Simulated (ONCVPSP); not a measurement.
**Pseudopotential generation for radium (Ra): ONCV, LDA (Perdew-Zunger), scalar-relativistic.**

ONCVPSP 4.0.1 was run on this input:

```
# ATOM AND REFERENCE CONFIGURATION
# atsym  z   nc   nv     iexc    psfile
  Ra 88.00   13    3        3      upf
#
#   n    l    f
    1    0    2.00
    2    0    2.00
    2    1    6.00
    3    0    2.00
    3    1    6.00
    3    2   10.00
    4    0    2.00
    4    1    6.00
    4    2   10.00
    4    3   14.00
    5    0    2.00
    5    1    6.00
    5    2   10.00
    6    0    2.00
    6    1    6.00
    7    0    1.50
#
# PSEUDOPOTENTIAL AND OPTIMIZATION
# lmax
    2
#
#   l,   rc,      ep,       ncon, nbas, qcut
    0    2.70    0.00    5    9    5.30
    1    3.20    0.00    4    7    5.00
    2    3.00    0.11    4    7    3.20
#
# LOCAL POTENTIAL
# lloc, lpopt,  rc(5),   dvloc0
    4    5    2.35    6.00
#
# VANDERBILT-KLEINMAN-BYLANDER PROJECTORs
# l, nproj, debl
    0    2    1.30
    1    1    1.80
    2    1    3.60
#
# MODEL CORE CHARGE
# icmod, fcfact, rcfact
    2    0.65    0.85
#
# LOG DERIVATIVE ANALYSIS
# epsh1, epsh2, depsh
   -3.00    5.00    0.02
#
# OUTPUT GRID
# rlmax, drl
    6.00    0.01
#
# TEST CONFIGURATIONS
# ncnf
    4
# nvcnf
#   n    l    f
    3
    6    0    2.00
    6    1    6.00
    7    0    2.00
#
    3
    6    0    2.00
    6    1    6.00
    7    0    1.00
#
    3
    6    0    2.00
    6    1    6.00
    7    0    0.00
#
    4
    6    0    2.00
    6    1    6.00
    7    0    1.00
    6    2    1.00
#
```

Command:

```bash
oncvpsp.x < Ra.dat > Ra.out
```

Resulting log (shortened: citation, most of the input echo, consistency checks and plot data are left out):

```
ONCVPSP  (Optimized Norm-Conservinng Vanderbilt PSeudopotential)
scalar-relativistic version 4.0.1

#   n    l    f        energy (Ha)
    1    0    2.00    -3.8281035E+03
    2    0    2.00    -7.0364579E+02
    2    1    6.00    -5.9284839E+02
    3    0    2.00    -1.7460520E+02
    3    1    6.00    -1.4349835E+02
    3    2   10.00    -1.1468104E+02
    4    0    2.00    -4.2882074E+01
    4    1    6.00    -3.2706881E+01
    4    2   10.00    -2.1859681E+01
    4    3   14.00    -1.0127062E+01
    5    0    2.00    -9.0153510E+00
    5    1    6.00    -5.9668563E+00
    5    2   10.00    -2.6463493E+00
    6    0    2.00    -1.3938515E+00
    6    1    6.00    -7.1359120E-01
    7    0    1.50    -2.0669369E-01

Reference configufation results
  iterations    23
  all-electron total energy (Ha)   -2.49614581D+04

Begin loop to  construct optimized pseudo wave functions
and semi-local pseudopoentials for all angular momenta

Calculating optimized projector #   1

 for l=   0

    Fraction of norm inside rc  0.957432
    Optimizing pswf for qcut=   5.29 a_B^-1,  ecut=  14.01 Ha
    Residual kinetic energy error=  1.16D-06 Ha

    Energy error per electron        Cutoff
         Ha          eV             Ha
         0.01000     0.27211        7.22
         0.00100     0.02721        9.51
         0.00010     0.00272       11.18
         0.00001     0.00027       12.82

Calculating optimized projector #   2

 for l=   0

    Fraction of norm inside rc  0.087264
    Optimizing pswf for qcut=   5.29 a_B^-1,  ecut=  14.01 Ha
    Residual kinetic energy error=  6.37D-07 Ha

    Energy error per electron        Cutoff
         Ha          eV             Ha
         0.01000     0.27211        5.70
         0.00100     0.02721        8.56
         0.00010     0.00272       10.62
         0.00001     0.00027       12.34

Calculating optimized projector #   1

 for l=   1

    Fraction of norm inside rc  0.926585
    Optimizing pswf for qcut=   5.00 a_B^-1,  ecut=  12.49 Ha
    Residual kinetic energy error=  2.75D-08 Ha

    Energy error per electron        Cutoff
         Ha          eV             Ha
         0.01000     0.27211        2.58
         0.00100     0.02721        3.96
         0.00010     0.00272        7.15
         0.00001     0.00027        8.89

WARNING wellstate: moderately localized bound state found for n= 6 l=  2
WARNING scattering state with energy  0.05000000
WARNING will be used for the first projector

   Wellstate for l =  2  n =  7
     eigenvalue =   0.0500
     asymptotic potential =   0.5500
     half-point radius = 13.9349

Calculating optimized projector #   1

 for l=   2

    Fraction of norm inside rc  0.137282
    Optimizing pswf for qcut=   3.21 a_B^-1,  ecut=   5.14 Ha
    Residual kinetic energy error=  7.49D-06 Ha

    Energy error per electron        Cutoff
         Ha          eV             Ha
         0.01000     0.27211        2.03
         0.00100     0.02721        3.08
         0.00010     0.00272        3.88
         0.00001     0.00027        5.50

Construct Vanderbilt / Kleinmman-Bylander projectors

B matrix Hermiticity error, ll=   0
   1   2    9.1652E-05

  Orthonormal projector coefficients -3.9030E+00 -1.5929E+00

Model core correction analysis
  based on d2Exc/dn_idn_j

d2excae - all-electron derivatives

   -2.052951D-02   -1.692492D-02   -2.046527D-03
   -1.692440D-02   -1.855933D-02   -4.689999D-03
   -2.046279D-03   -4.688590D-03   -2.556970D-02

d2excps - pseudofunction derivatives with no core correction

   -3.401390D-02   -2.487181D-02   -3.351385D-03
   -2.487295D-02   -2.256169D-02   -5.472814D-03
   -3.351536D-03   -5.471508D-03   -2.572130D-02

rms 2nd derivative error    6.044604E-03

amplitude prefactor, scale prefactor
   19.6646    1.0799

d2excps - pseudofunction derivatives with core correction

   -2.112362D-02   -1.753915D-02   -2.104123D-03
   -1.753944D-02   -1.827084D-02   -4.796640D-03
   -2.103945D-03   -4.795248D-03   -2.558489D-02

rms 2nd derivative error    3.683848E-04

Pseudoatom total energy  -24.572763

Diagnostic tests using Vanderbilt-Kleinman-Bylander pseudopotentials
  1 or more projectors used as specified by nproj input data

   l    rcore       rmatch      e in        delta e   norm test  slope test

   0   2.7143959   2.7968108  -1.3938515  -0.0000001   1.0001323   1.0001269
   0   2.7143959   2.7968108  -0.2066937   0.0000008   1.0000181   1.0000155

   1   3.2093468   3.3067895  -0.7135912  -0.0000001   0.9999992   0.9999997

   2   3.0049611   3.0961983   0.0500000   0.0000006   1.0000009   1.0000009

 Testing for bound ghosts
   n   l    E NL Schr. Eq   E Basis Diag.   E Cutoff

   1   0       -1.393852       -1.393844     47.66
   2   0       -0.206693       -0.196592     47.66

   2   1       -0.713591       -0.713366     15.18

   3   2       -0.139098       -0.136049     20.49

 Testing for highly-localized positive-energy ghosts
       l    <radius>/rc     E Basis Diag.   E Cutoff

       0        0.987368        5.544188     47.66  WARNING - GHOST(+)

Test configuration 0

   n   l     f        eae           eps        diff
   1   0  2.0000-3828.10351719
   2   0  2.0000 -703.64579089
   2   1  6.0000 -592.84838822
   3   0  2.0000 -174.60520101
   3   1  6.0000 -143.49835279
   3   2 10.0000 -114.68104016
   4   0  2.0000  -42.88207364
   4   1  6.0000  -32.70688130
   4   2 10.0000  -21.85968064
   4   3 14.0000  -10.12706183
   5   0  2.0000   -9.01535104
   5   1  6.0000   -5.96685626
   5   2 10.0000   -2.64634929
   6   0  2.0000   -1.39385145   -1.39385153   -8.16D-08
   6   1  6.0000   -0.71359120   -0.71359131   -1.14D-07
   7   0  1.5000   -0.20669369   -0.20669285    8.41D-07

    Total energies and differences
      AE_ref= -2.49614581D+04  AE_tst= -2.49614581D+04  dif=  0.00D+00
      PS_ref= -2.45727633D+01  PS_tst= -2.45727633D+01  dif= -2.13D-13
      PSP excitation error=  2.13D-13

Test configuration 1

   n   l     f        eae           eps        diff
   1   0  2.0000-3828.00160582
   2   0  2.0000 -703.54393300
   2   1  6.0000 -592.74653583
   3   0  2.0000 -174.50335451
   3   1  6.0000 -143.39650818
   3   2 10.0000 -114.57919440
   4   0  2.0000  -42.78026029
   4   1  6.0000  -32.60507498
   4   2 10.0000  -21.75788021
   4   3 14.0000  -10.02526438
   5   0  2.0000   -8.91368513
   5   1  6.0000   -5.86524381
   5   2 10.0000   -2.54485414
   6   0  2.0000   -1.29296806   -1.29298246   -1.44D-05
   6   1  6.0000   -0.61379486   -0.61380581   -1.09D-05
   7   0  2.0000   -0.12586463   -0.12586435    2.76D-07

    Total energies and differences
      AE_ref= -2.49614581D+04  AE_tst= -2.49615409D+04  dif= -8.29D-02
      PS_ref= -2.45727633D+01  PS_tst= -2.46556546D+01  dif= -8.29D-02
      PSP excitation error=  1.31D-05

Test configuration 2

   n   l     f        eae           eps        diff
   1   0  2.0000-3828.21543532
   2   0  2.0000 -703.75762067
   2   1  6.0000 -592.96021052
   3   0  2.0000 -174.71700821
   3   1  6.0000 -143.61015713
   3   2 10.0000 -114.79284643
   4   0  2.0000  -42.99382599
   4   1  6.0000  -32.81862246
   4   2 10.0000  -21.97141240
   4   3 14.0000  -10.23878870
   5   0  2.0000   -9.12686862
   5   1  6.0000   -6.07828986
   5   2 10.0000   -2.75759930
   6   0  2.0000   -1.50412989   -1.50411166    1.82D-05
   6   1  6.0000   -0.82225474   -0.82224088    1.39D-05
   7   0  1.0000   -0.29252125   -0.29251847    2.78D-06

    Total energies and differences
      AE_ref= -2.49614581D+04  AE_tst= -2.49613335D+04  dif=  1.25D-01
      PS_ref= -2.45727633D+01  PS_tst= -2.44481281D+01  dif=  1.25D-01
      PSP excitation error= -1.98D-05

Test configuration 3

   n   l     f        eae           eps        diff
   1   0  2.0000-3828.46437233
   2   0  2.0000 -704.00627738
   2   1  6.0000 -593.20884401
   3   0  2.0000 -174.96558893
   3   1  6.0000 -143.85872878
   3   2 10.0000 -115.04142473
   4   0  2.0000  -43.24222927
   4   1  6.0000  -33.06698999
   4   2 10.0000  -22.21975010
   4   3 14.0000  -10.48711084
   5   0  2.0000   -9.37452658
   5   1  6.0000   -6.32568434
   5   2 10.0000   -3.00442513
   6   0  2.0000   -1.74787888   -1.74778843    9.05D-05
   6   1  6.0000   -1.06083507   -1.06076128    7.38D-05

    Total energies and differences
      AE_ref= -2.49614581D+04  AE_tst= -2.49609529D+04  dif=  5.05D-01
      PS_ref= -2.45727633D+01  PS_tst= -2.40674973D+01  dif=  5.05D-01
      PSP excitation error= -7.66D-05

Test configuration 4

   n   l     f        eae           eps        diff
   1   0  2.0000-3827.98588163
   2   0  2.0000 -703.52697894
   2   1  6.0000 -592.72960953
   3   0  2.0000 -174.48652582
   3   1  6.0000 -143.37968336
   3   2 10.0000 -114.56227286
   4   0  2.0000  -42.76351185
   4   1  6.0000  -32.58832187
   4   2 10.0000  -21.74109735
   4   3 14.0000  -10.00848459
   5   0  2.0000   -8.89675009
   5   1  6.0000   -5.84824779
   5   2 10.0000   -2.52758937
   6   0  2.0000   -1.27534282   -1.27635209   -1.01D-03
   6   1  6.0000   -0.59802084   -0.59846157   -4.41D-04
   7   0  1.0000   -0.12040589   -0.12040780   -1.91D-06
   6   2  1.0000   -0.04577604   -0.04588664   -1.11D-04

    Total energies and differences
      AE_ref= -2.49614581D+04  AE_tst= -2.49614671D+04  dif= -9.05D-03
      PS_ref= -2.45727633D+01  PS_tst= -2.45818970D+01  dif= -9.13D-03
      PSP excitation error=  8.42D-05
```

The run took about 3.8 s on one core of a shared server CPU.
